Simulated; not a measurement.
Reactions of C2H5FSn, SMILES `C[CH2][Sn][F]`.

Program: an electronic-structure code. Geometries: PBE0-D4/def2-TZVP. ΔE: electronic, gas phase. CCSD(T)/CBS is the MP2 limit (def2-TZVPP, def2-QZVPP) plus CCSD(T) − MP2 in def2-TZVPP, frozen cores. Functionals use def2-TZVPP. def2 core potentials past Kr. For Br, Mg, Sn, Te outer-core shells are correlated without core-valence functions, which leaves a few kJ/mol of doubt a bond. Scalar relativity is left out up to krypton. Each species was taken in one conformer, which may not be the lowest.

| reaction | PBE0-D4 (kJ/mol) | B2PLYP (kJ/mol) | PBE-D4 (kJ/mol) |
| --- | --- | --- | --- |
| `C[CH2][Sn][F]` + `CC(C)S` → `C[CH](C)[Sn][F]` + `CCS` | 9 | 9 | 8 |
| `C[CH2][Sn][F]` + `[SiH3][O][Al]([Cl])[Br]` → `[F][Sn][O][SiH3]` + `C[CH2][Al]([Cl])[Br]` | 18 | 21 | 9 |
| `C[CH2][Sn][F]` + `[SH][Mg][Cl]` → `C[S][Mg][Cl]` + `[CH3][Sn][F]` | 18 | 17 | 16 |
| `C[CH2][Sn][F]` + `N[Si](N)(N)Cl` → `[NH2][Sn][F]` + `CC[Si](N)(N)Cl` | -26 | -26 | -30 |
| `C[CH2][Sn][F]` + `C[CH2][Mg][NH2]` → `C[CH2][Sn][CH2]C` + `[NH2][Mg][F]` | -67 | -63 | -58 |
| `C[CH2][Sn][F]` + `[CH3][Zn][TeH]` → `[CH3][Zn][Te]C` + `[CH3][Sn][F]` | -4 | -8 | -7 |
| `C[CH2][Sn][F]` + `FB1CB1Cl` → `C[CH2][Sn][Cl]` + `FB1CB1F` | -67 | -65 | -59 |
| `C[CH2][Sn][F]` + `[CH3][Sn][Br]` → `[F][Sn][Br]` + `C[CH2][Sn][CH3]` | 3 | 4 | 1 |
| `C[CH2][Sn][F]` + `F[Si](F)(Br)Br` → `C[CH2][Sn][Br]` + `F[Si](F)(F)Br` | -107 | -111 | -96 |
| `C[CH2][Sn][F]` + `B[CH2][SnH2][CH3]` → `C[CH2][Sn][CH3]` + `B[CH2][SnH2][F]` | 63 | 64 | 66 |

Give the CCSD(T)/CBS values in the same order. (An estimate is asked.)

Computed: 9, 22, 19, -26, -70, -9, -64, 3, -112, 64 kJ/mol.

Largest T1 diagnostic: 0.017, for `[NH2][Sn][F]`.

Wall times of runs on species here (3 to 15 atoms): PBE-D4/def2-TZVPP single point (29 runs), 0.7 to 12 s each on 2 to 4 threads, plus one NVIDIA H100 GPU for 2 of the runs; PBE0-D4/def2-TZVP vibrational analysis (24 runs), 15 s to 5.9 min each on 2 to 4 threads. They ran on various AMD EPYC, Arm Neoverse and Intel Xeon processors (where recorded). Some hosts and some GPUs were shared with other jobs. The program was a development build.
